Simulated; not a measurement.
Reactions of CH$_{3}$BClF (`FCBCl`).

Gas-phase electronic energies from the program, PBE0-D4/def2-TZVP geometries. CCSD(T)/CBS is the MP2 limit (def2-TZVPP, def2-QZVPP) plus CCSD(T) − MP2 in def2-TZVPP, frozen cores. This one scheme is used for every species. DFT in def2-TZVPP. For Ge, Mg, Se outer-core shells are correlated without core-valence functions, which leaves a few kJ/mol of doubt a bond. Scalar relativity is left out up to krypton. Each species was taken in one conformer, which may not be the lowest. Close contacts that the SMILES don't draw, and that count in the energies: Cl···Al 2.55 Å in `[CH3][Al]([CH3])[O]BCl`.

```csv
reaction,CCSD/CBS(def2) (kJ/mol),PBE0-D4 (kJ/mol),PBE-D4 (kJ/mol)
`FCBCl` → `BCl` + `[CH]F`,398,429,422
`FCBCl` + `C[Se]C(F)(F)F` → `C[Se]BCl` + `FCC(F)(F)F`,-112,-109,-102
`FCBCl` + `[CH3][Al]([CH3])[OH]` → `[CH3][Al]([CH3])[O]BCl` + fluoromethane,-163,-163,-160
`FCBCl` + H₂O → `OBCF` + HCl,-44,-42,-41
`FCBCl` + `C=C[Se]CO` → `C=CBCl` + `OC[Se]CF`,-32,-30,-30
`FCBCl` + NH₃ → `NBCF` + HCl,-55,-53,-53
`FCBCl` + `[F][Mg][O][SiH3]` → `FCB(Cl)O[SiH3]` + `[F][MgH]`,15,-1,-3
`FCBCl` + HCl → `ClBCl` + fluoromethane,-88,-88,-88
`FCBCl` + `OBO` → `OB(O)CF` + `BCl`,20,25,27
`FCBCl` + `[OH][GeH3]` → `ClBC[O][GeH3]` + H–F,-2,3,4
```

**Question.** Give the CCSD(T)/CBS values in the same order. (Estimate.)

**Answer.** The program gave: 400, -113, -166, -42, -32, -54, 13, -89, 21, -4 kJ/mol.

Largest T1 diagnostic: 0.018, for `[CH]F`.

Wall-clock times of runs on species here (2 to 13 atoms): PBE-D4/def2-TZVPP single point (26 runs), 0.2 to 8.5 s each on 2 to 4 threads, plus one NVIDIA H100 GPU for one of the runs; PBE0-D4/def2-TZVP vibrational analysis (21 runs), 0.8 s to 8.1 min each on 2 to 4 threads. They ran on various AMD EPYC, Arm Neoverse and Intel Xeon processors (where recorded). Some hosts and some GPUs were shared, so the times are rough. The program was a development build.
